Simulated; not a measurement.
The numbers below are computed, except where a source is named.
Question: Ra I, 88 electrons, occupied as [Xe] 4f14 5d10 6s1 6p6 7s2 7p1 (not the ground configuration). Level of theory: Dirac Kohn-Sham, PBE, spin-unpolarised, spherical densities, finite nucleus; open shells fill j = l - 1/2 first; Fermi nuclear charge, rms radius 5.7211 fm (a radial shooting solver on a logarithmic mesh with Libxc functionals).

Spin-orbit splittings of the eigenvalues, e(l+1/2) - e(l-1/2), with zeta = 2 splitting/(2l+1) and mean radii in bohr:

| shell | occ. | splitting (eV) | zeta (eV) | <r> j=l-1/2 | <r> j=l+1/2 |
|---|---|---|---|---|---|
| 2p | 6 | 3075 | 2050 | 0.04921 | 0.05890 |
| 3p | 6 | 699.9 | 466.6 | 0.1480 | 0.1655 |
| 3d | 10 | 145.2 | 58.07 | 0.1431 | 0.1484 |
| 4p | 6 | 178.2 | 118.8 | 0.3429 | 0.3785 |
| 4d | 10 | 33.11 | 13.24 | 0.3778 | 0.3888 |
| 4f | 14 | 8.232 | 2.352 | 0.3850 | 0.3906 |
| 5p | 6 | 39.11 | 26.08 | 0.7678 | 0.8486 |
| 5d | 10 | 5.585 | 2.234 | 0.9758 | 1.006 |
| 6p | 6 | ? | ? | 1.862 | 2.092 |
| 6d | 0 | 0.4066 | 0.1626 | 3.313 | 3.473 |
| 7p | 1 | 0.5819 | 0.3879 | 5.402 | 6.110 |

Estimate the 6p splitting.

Answer: 6.139 eV (zeta = 4.093 eV).

The run behind this took 0.23 s of wall time on one thread (processor not recorded).
